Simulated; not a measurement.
HfI4, triplet, at a GFN2-xTB geometry (such geometries of metal compounds can be far from the true shape) (an excited state: the ground state of this d⁰ compound is a closed-shell singlet) (core potentials on Hf, I); B3LYP/def2-SV(P).

This input is right and runs as meant.

Input for the program:
Input:
```yaml
crystal:
  periodic: [false, false, false]
  atoms:
    - {symbol: Hf, position_ang: [-0.00000000, 0.00000000, 0.00000000]}
    - {symbol: I, position_ang: [2.17597930, -0.68115902, -1.62127852]}
    - {symbol: I, position_ang: [0.88746986, 0.43615763, 2.61716857]}
    - {symbol: I, position_ang: [-1.19878736, 2.33070353, -0.97884499]}
    - {symbol: I, position_ang: [-1.86466180, -2.08570214, -0.01704507]}
basis:
  gaussian:
    orbitals: def2-SV_P_.json
hamiltonian:
  xc: b3lyp
magnetization: {spin_polarized: true, initial_magnetization: 2}
```
The basis file holds def2-SV(P) in the JSON format of the Basis Set Exchange.

It converges to -1239.34465 Eh.

Edit:
```diff
 magnetization: {spin_polarized: true, initial_magnetization: 2}
+scf: {max_iter: 200}
```

Problem. Predict the outcome of the edited job.

Solution. A plane-wave key was typed in a Gaussian-basis run. The program stops before any SCF cycle: `Error: invalid value for 'basis.gaussian': such a run doesn't read scf.max_iter; remove what it names`.

Edit:
Input:
```diff
 hamiltonian:
-  xc: b3lyp
+  xc: b3lypx
 magnetization: {spin_polarized: true, initial_magnetization: 2}
```

Problem. What does the program do after this edit?

Solution. The functional is misspelt as b3lypx. The program stops before any SCF cycle: `Error: YAML parse error: error: line 13 column 7: hamiltonian.xc: unknown variant 'b3lypx', expected one of 'lda', 'lda-pw', 'pw92', 'pbe', 'pbesol', 'rpbe', 'revpbe', 'blyp', 'pbe0', 'revpbe0', 'b3lyp', 'b3lyp5', 'hse06', 'wpbeh', 'hiss', 'lc_wpbe', 'cam_b3ly`.

Edit:
```diff
   xc: b3lyp
-magnetization: {spin_polarized: true, initial_magnetization: 2}
+magnetization: {spin_polarized: true, initial_magnetization: 3}
```

Problem. What does the program do after this edit?

Solution. initial_magnetization was given the multiplicity, not the unpaired electrons. The program stops before any SCF cycle: `Error: a molecule whose nuclei and cores have a total charge of 112 cannot have a net charge of 0 together with 3 unpaired electrons`.
